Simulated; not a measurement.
Consider the isomerisation: `C#CB(C)CCl` → `C=C=C(C)BCl`.

Calculated with an electronic-structure code (gas phase, PBE0-D4/def2-TZVP geometries, no zero-point term in ΔE). CBS: MP2 limit from def2 TZ/QZ plus the TZ coupled-cluster correction, frozen cores. DFT in def2-TZVPP. Each species was taken in one conformer, which may not be the lowest.

Question: Is it downhill or uphill in electronic energy at CCSD(T)/CBS, and by how much? (An estimate is asked.)

Answer: The calculation gave: Downhill: ΔE = -18.4 kcal/mol.

Question: What do these levels give: B2PLYP, PBE, r2SCAN, MP2/def2-QZVPP, HF/CBS(def2), CCSD/CBS(def2)? (Best estimate.)

Answer: the program gave: B2PLYP -19.9, PBE -23.4, r2SCAN -22.8, MP2/def2-QZVPP -17.5, HF/CBS(def2) -19.8, CCSD/CBS(def2) -18.1 kcal/mol.

Largest T1 diagnostic among the species: 0.012.

In def2-TZVPP, CCSD(T) changes the Hartree–Fock value by +0.8 kcal/mol (the triples alone add −0.3 kcal/mol) and MP2 changes it by +2.0 kcal/mol.

Wall-clock times of runs on species here (12 atoms): PBE0-D4/def2-TZVPP single point (2 runs), 4.1 s each; CCSD(T)/def2-TZVPP single point (2 runs), 4.9 min each. They ran on 4 threads of Arm Neoverse V1 or Arm Neoverse V2. The hosts were shared, so the times are rough. The program was a development build.
